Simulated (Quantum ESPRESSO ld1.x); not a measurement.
Values are calculated unless marked as measured or tabulated.
Problem. The aim is the radon ion Rn3+ in [Hg] 6p3. This ld1.x (Quantum ESPRESSO 7.5) run was made with `OMP_NUM_THREADS=1 ld1.x < ld1.in > ld1.out`. Can the result be used? Name any fault.

```
 &input
    zed=86.0,
    iswitch=1,
    rel=1,
    lsd=1,
    dft='PW',
    config='[Hg] 6p3 1s1',
    prefix='ld1',
    max_out_wfc=37,
    file_charge='ld1.rho',
 /
```

Output (excerpt):

```
     Program LD1 v.7.5 starts

 %%%%%%%%%%%%%%%%%%%%%%%%%%%%%%%%%%%%%%%%%%%%%%%%%%%%%%%%%%%%%%%%%%%%%%%%%%%%%%
     Error in routine occ_spin (1):
     wrong occupations
 %%%%%%%%%%%%%%%%%%%%%%%%%%%%%%%%%%%%%%%%%%%%%%%%%%%%%%%%%%%%%%%%%%%%%%%%%%%%%%

     stopping ...
```

Solution. No (refused). The line at issue: config='[Hg] 6p3 1s1'. The program stops in occ_spin with "wrong occupations": the bracketed core already holds 1s. The sound input gives -23542.124 hartree.

Timing: of two timed runs behind this (1 unconverged or failed), the shorter lasted 0.49 s of wall time and the longer 0.91 s, on one thread (processor not recorded).
